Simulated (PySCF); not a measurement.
## Trend along the sixth-period p block: MF molecules

PBE with triple-zeta basis sets in PySCF, for the lowest determinant that a PBE0 search found; no spin–orbit coupling. De refers to high-spin ground-configuration atoms. A positive dipole means M(−)F(+).

| M | basis | state (unpaired electrons) | Re (Å) | ωe (cm⁻¹) | De (eV) | μ (D) |
| --- | --- | --- | --- | --- | --- | --- |
| Tl | def2-TZVPP | singlet (closed shell) | 2.123 | 452 | 5.45 | -3.96 |
| Pb | x2c-TZVPPall | doublet (π ↑) | 2.072 | 503 | 4.99 | -3.35 |
| Bi | x2c-TZVPPall | triplet (π ↑↑) | 2.045 | 534 | n/a | -3.02 |
| At | def2-TZVPP | singlet (closed shell) | 2.031 | 553 | 3.30 | -2.46 |

The shortest bond is that of AtF (2.031 Å), the longest that of TlF (2.123 Å).

The rows differ in basis set, which adds steps of its own.

The state changes along the series, so neighbouring rows are not always alike in their bonding.

Spin–orbit coupling is left out, which matters for elements this heavy, above all for dissociation energies. States were picked by a PBE0 search and need not be the measured ground states.
